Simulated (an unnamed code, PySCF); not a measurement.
Al(F)2(OH)(AsH3) (AlAsF2H4O), SMILES [AsH3].[OH][Al]([F])[F] (of its parts, which are bonded in the computed structure), neutral, multiplicity 1.

Geometry optimised at ωB97X-D3(BJ)/def2-SVP. The geometry has at least one imaginary mode, so it is a saddle point at that level. The structure was generated by enumeration; whether it is a known compound was not checked. The values are those of a single conformer.

Vertical ionisation energy (IE) and electron affinity (EA) in eV. Rows of orbital energies are one-electron estimates. Where ΔSCF, EOM or ADC give a negative EA the extra electron is unbound and the value depends on the basis.

| level | IE | EA |
|---|---|---|
| −ε(HOMO), −ε(LUMO), HF/def2-TZVP (PySCF) | 12.48 | -2.73 |
| −ε(HOMO), −ε(LUMO), PBE/def2-TZVP (PySCF) | 7.01 | 1.26 |
| ΔSCF, CAM-B3LYP/def2-SVPD (unnamed code), final states of multiplicity 2 and 2 | 11.58 | -0.66 |
| ΔSCF, PBE/def2-SVPD (unnamed code), final states of multiplicity 2 and 2 | 10.67 | -0.37 |

**Question.** What vertical singlet–triplet gap does ΔSCF give with CAM-B3LYP/def2-SVPD (unnamed code) and with PBE/def2-SVPD (unnamed code)? (Estimate from the structure and the level; the computed values follow.)

**Answer.** 7.03 and 6.50 eV (triplet above singlet where positive).
